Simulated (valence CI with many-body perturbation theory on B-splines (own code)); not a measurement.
Results of a calculation; reference values are marked as such.
# Cf XXVII: what the settings do

Level of theory: valence CI with perturbative core correlation (CI+MBPT): four valence electrons over a frozen Dirac-Fock core [Xe] 4f14, radial functions for each j: 6 s, 6 p, 5 d, 5 f, 1 g, with the one-electron correlation potential Σ1 (screened to all orders), the two-electron term Σ2, the three-electron term Σ3, Breit, model QED; selected single and double excitations, second order for the rest, scaled by the run's own slope (own B-spline code, finite nucleus).

The last digits are not significant, and no measured levels were compared; by estimate large intervals hold to a few tenths of a per cent, small ones and those within an open d or f shell to about a per cent. Only levels of the ground parity were solved; by the run's estimate the other parity begins above the list, which can be wrong where configurations are misplaced.

The reference run has the lowest level (5d3/2^4) J=0 and an ionisation energy of 746.208 eV. Its largest variational space holds 8787 state functions.

Levels are named by their leading jj configuration (3d3/2^4 stands for four electrons in 3d with j = 3/2), which in mixed levels can hold well under half, so a name can repeat and another be missing. Letters in brackets count levels of one name in rising energy.

Changed runs:
A. size limit of the variational space 10000 → 3000; second order for the rest on → off; scale of Σ1 1 → 1.1
B. core polarisation of operators on → off
C. averaging of valence orbitals over low configurations on → off
D. cutoff of virtual states (hartree) 19208 → 150 (bad on purpose)

Excitation energies of the reference run in cm⁻¹, and shifts in cm⁻¹:

```
                    Level  Reference       A  B       C       D
      (5d3/2^3 5d5/2) J=1     112691    +188  0     +19    +161
      (5d3/2^3 5d5/2) J=4     139311    +343  0     +19    +165
      (5d3/2^3 5d5/2) J=2     142261    +325  0     +15    +172
      (5d3/2^3 5d5/2) J=3     149059    +335  0     +14    +171
(5d3/2^2 5d5/2^2) J=0 [a]     244296    +286  0     +28    +320
(5d3/2^2 5d5/2^2) J=2 [a]     245333    +395  0     +27    +315
(5d3/2^2 5d5/2^2) J=4 [a]     251510    +435  0     +35    +325
(5d3/2^2 5d5/2^2) J=3 [a]     253439    +447  0     +33    +326
    (5d3/2^2 5d5/2^2) J=5     263745    +393  0     +37    +327
    (5d3/2^2 5d5/2^2) J=1     270709    +367  0     +22    +328
    (5d3/2^2 5d5/2^2) J=6     271626    +307  0     +40    +329
(5d3/2^2 5d5/2^2) J=3 [b]     278225    +509  0     +25    +326
   Ionisation energy (eV)    746.208  +0.237  0  +0.006  -0.200
```

No effect on these energies: B.

Cost: 5 timed runs behind this needed 66 to 96 s of wall time each (median 87 s), on one thread of Arm Neoverse N1. The hosts were shared, so the times are rough.
